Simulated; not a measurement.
Values are calculated unless marked as measured or tabulated.
These are the eigenvalues of the occupied orbitals of an atom or ion with whole-number occupations (hartree). Level of theory: non-relativistic Kohn-Sham, PBE, spin-polarised, spherical densities, point nucleus (a radial shooting solver on a logarithmic mesh with Libxc functionals).

| orbital | eigenvalue |
|---|---|
| 1s down | -4171.681 |
| 1s up | -4171.681 |
| 2s up | -772.6529 |
| 2s down | -772.6433 |
| 2p up | -750.5875 |
| 2p down | -750.5820 |
| 3s up | -234.2177 |
| 3s down | -234.0756 |
| 3p up | -223.3435 |
| 3p down | -223.2152 |
| 3d up | -203.0823 |
| 3d down | -202.9915 |
| 4s up | -94.11330 |
| 4s down | -93.98670 |
| 4p up | -88.97584 |
| 4p down | -88.84774 |
| 4d up | -79.43486 |
| 4d down | -79.29970 |
| 4f up | -66.34813 |
| 4f down | -66.18654 |

Which element is it, and in what charge state? The configuration may be excited. Open shells, if any, are filled with parallel spins first.

Answer. Z = 97, berkelium, charge +39: Bk39+ in [Kr] 4d10 4f12. The list shows which subshells hold electrons but not how many an open one holds; the 1s level, -4171.7 hartree, gives Z - s = 91.3 by -(Z - s)^2/2, which with screening narrows Z to a few neighbours, and the depths of the outer levels then fix element, charge and occupations together.

Run time: the calculation behind this took 0.17 s on one thread (processor not recorded).
